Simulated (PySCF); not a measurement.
A survey of 29Si NMR shifts

[PySCF: structure optimised with GFN2-xTB; shieldings: GIAO PBE0/pcSseg-1; no solvent model; non-relativistic; single conformer; one averaged value for each set of equivalent atoms]

Shieldings were converted by a linear fit to measured shifts: 29Si (scatter 8.9 ppm rms, 25.8 ppm with the 6 outliers that the fit left out vs TMS, solution or neat liquid). Occasional misses reach two or three times the rms, and more in compound classes unlike the fitted ones.

**Question.** Give the 29Si shifts of `F/C=C\O[SiH2]OC[SiH3]`, `O=C(O)[Si@@H]([SiH3])CCF`, `CCCO[SiH2]C1CC1`, `CC#C[Si@@H](O[SiH3])[Si@@H](C)P`, `FC=C1C=C[SiH2]C=C1`.

**Answer.** 
| compound | environment | δ (ppm) |
| --- | --- | --- |
| [F:1]/[CH:2]=[CH:3]\[O:4][SiH2:5][O:6][CH2:7][SiH3:8] | Si5: silicon bonded to 2 O, 2 H | -27.9 |
| [F:1]/[CH:2]=[CH:3]\[O:4][SiH2:5][O:6][CH2:7][SiH3:8] | Si8: silicon bonded to C, 3 H | -65.9 |
| [O:1]=[C:2]([OH:3])[Si@@H:4]([SiH3:5])[CH2:6][CH2:7][F:8] | Si4: silicon bonded to 2 C, Si, H | -60.0 |
| [O:1]=[C:2]([OH:3])[Si@@H:4]([SiH3:5])[CH2:6][CH2:7][F:8] | Si5: silicon bonded to Si, 3 H | -98.0 |
| CCCO[SiH2]C1CC1 | silicon bonded to C, O, 2 H | -19.1 |
| [CH3:1][C:2]#[C:3][Si@@H:4]([O:5][SiH3:6])[Si@@H:7]([CH3:8])[PH2:9] | Si4: silicon bonded to C, O, Si, H | -39.6 |
| [CH3:1][C:2]#[C:3][Si@@H:4]([O:5][SiH3:6])[Si@@H:7]([CH3:8])[PH2:9] | Si6: silicon bonded to O, 3 H | -43.8 |
| [CH3:1][C:2]#[C:3][Si@@H:4]([O:5][SiH3:6])[Si@@H:7]([CH3:8])[PH2:9] | Si7: silicon bonded to C, P, Si, H | -53.7 |
| FC=C1C=C[SiH2]C=C1 | silicon bonded to 2 C, 2 H, in a 6-membered ring | -68.0 |

**Question.** Match the shifts -16.7, -26.5, -53.8, -62.5, -74.0 ppm to `C#C/C=C(F)\C=C/[SiH3]`, `CO[C@@H]1CC[C@@H](C)[SiH2]1`, `C/C([SiH3])=P\c1ccsc1`, `CC[SiH2]Cl`, `C#CC(=O)O[SiH2]C=O`.

**Answer.** -16.7: CC[SiH2]Cl (silicon bonded to C, Cl, 2 H); -26.5: CO[C@@H]1CC[C@@H](C)[SiH2]1 (silicon bonded to 2 C, 2 H, in a 5-membered ring); -53.8: C#CC(=O)O[SiH2]C=O (silicon bonded to C, O, 2 H); -62.5: C/C([SiH3])=P\c1ccsc1 (silicon bonded to C, 3 H); -74.0: C#C/C=C(F)\C=C/[SiH3] (silicon bonded to C, 3 H).

Timing: 10 timed runs behind this (PBE0/pcSseg-1 NMR shielding; inputs of 11 to 22 atoms) needed 13 s to 1.9 min of wall time each (median 49 s), on one thread of various AMD EPYC, Arm Neoverse and Intel Xeon processors (where recorded). Some hosts were shared, so the times are rough.
